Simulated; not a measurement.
Isolated molecules relaxed with PBE0-D4/def2-TZVP; ΔE leaves out vibrations. CCSD(T)/CBS adds triple-zeta CCSD(T) − MP2 to the extrapolated MP2 energy (def2 sets, frozen cores). Functionals use def2-TZVPP. B3LYP here is the variant with VWN-RPA as its local correlation; programs differ in this. For Ga outer-core shells are correlated without core-valence functions, which leaves a few kJ/mol of doubt a bond. Scalar relativity is left out up to krypton. Each species was taken in one conformer, which may not be the lowest.

Reaction (cleavage of the Si–Ga bond): `[CH3][Ga]([CH3])[SiH3]` + `B[SiH](O)[SiH3]` → `B[SiH]([SiH3])O[SiH3]` + `[CH3][GaH][CH3]`

Question: Is it downhill or uphill in electronic energy at CCSD(T)/CBS, and by how much? (Best estimate.)

Answer: Computed: Downhill: ΔE = -85.0 kJ/mol.

Question: What do these levels give: r2SCAN-D4, PBE0-D4, B3LYP-D4, r2SCAN, B3LYP, HF/def2-TZVPP, MP2/def2-TZVPP, SCS-MP2/def2-TZVPP, CCSD(T)/def2-TZVPP, SCS-MP2/def2-QZVPP, MP2/CBS(def2), CCSD/CBS(def2)? (An estimate is asked.)

Answer: the program gave: r2SCAN-D4 -79.1, PBE0-D4 -69.6, B3LYP-D4 -86.1, r2SCAN -78.5, B3LYP -83.2, HF/def2-TZVPP -112.8, MP2/def2-TZVPP -90.1, SCS-MP2/def2-TZVPP -95.4, CCSD(T)/def2-TZVPP -84.2, SCS-MP2/def2-QZVPP -97.0, MP2/CBS(def2) -91.0, CCSD/CBS(def2) -88.7 kJ/mol.

Largest T1 diagnostic among the species: 0.014.

In def2-TZVPP, CCSD(T) changes the Hartree–Fock value by +28.6 kJ/mol (the triples alone add +3.6 kJ/mol) and MP2 changes it by +22.6 kJ/mol. From PBE to PBE0 (25 % exact exchange), in def2-TZVPP and without D4, ΔE moves by −9.6 kJ/mol.

Wall-clock times of runs on species here (10 to 14 atoms): PBE0-D4/def2-TZVPP single point (4 runs), 1.9 to 5.5 s each; B3LYP-D4/def2-TZVPP single point (4 runs), 3.2 to 9.5 s each; PBE0-D4/def2-TZVP relaxation (4 runs), 35 s to 3.4 min each; CCSD(T)/def2-TZVPP single point (4 runs), 32 s to 11 min each. They ran on 2 to 4 threads of various Arm Neoverse and Intel Xeon processors (where recorded). Some hosts were shared, and the program was a development build.
